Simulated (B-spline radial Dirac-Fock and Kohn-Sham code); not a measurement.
EELS cross sections of the Og P5 (6d5/2) edge

System: neutral oganesson, [Rn] 5f14 6d10 7s2 7p6 (predicted ground configuration). Model: the first Born approximation with generalised oscillator strengths from a Dirac-Hartree-Slater potential (longitudinal and transverse terms; continuum final states only, so no white lines or fine structure). Program: a radial atomic solver. The edge is taken at 37.85 eV (orbital energy of the model).

Partial cross sections σ(β, Δ) in barn, integrated over a window Δ above the edge and up to the collection semi-angle β, for parallel illumination:

| E₀ (kV) | β (mrad) | Δ = 25 eV | Δ = 50 eV | Δ = 100 eV | Δ = 200 eV | Δ = 300 eV |
| --- | --- | --- | --- | --- | --- | --- |
| 60 | 10 | 1.12e+06 | 1.30e+06 | 1.35e+06 | 1.36e+06 | 1.36e+06 |
| 60 | 50 | 1.30e+06 | 1.59e+06 | 1.68e+06 | 1.73e+06 | 1.74e+06 |
| 60 | 100 | 1.30e+06 | 1.59e+06 | 1.69e+06 | 1.75e+06 | 1.76e+06 |
| 80 | 5 | 785000 | 903000 | 932000 | 937000 | 938000 |
| 80 | 10 | 951000 | 1.11e+06 | 1.15e+06 | 1.16e+06 | 1.16e+06 |
| 100 | 5 | 709000 | 818000 | 845000 | 850000 | 851000 |
| 100 | 20 | 907000 | 1.09e+06 | 1.15e+06 | 1.17e+06 | 1.17e+06 |
| 100 | 50 | 917000 | 1.12e+06 | 1.18e+06 | 1.22e+06 | 1.23e+06 |
| 100 | 100 | 917000 | 1.12e+06 | 1.19e+06 | 1.22e+06 | 1.23e+06 |
| 120 | 20 | 811000 | 978000 | 1.03e+06 | 1.05e+06 | 1.05e+06 |
| 120 | 100 | 817000 | 994000 | 1.06e+06 | 1.09e+06 | 1.10e+06 |
| 200 | 10 | 598000 | 710000 | 742000 | 750000 | 751000 |
| 200 | 20 | ? | ? | ? | ? | ? |
| 300 | 100 | 515000 | 624000 | 662000 | 681000 | 687000 |

Task: Give the row for 200 kV and 20 mrad.

Result: 614000 b for 25 eV, 742000 b for 50 eV, 785000 b for 100 eV, 803000 b for 200 eV, 806000 b for 300 eV.

Values without a named source are computed, but for edge energies of neutral atoms, which are taken from tables.
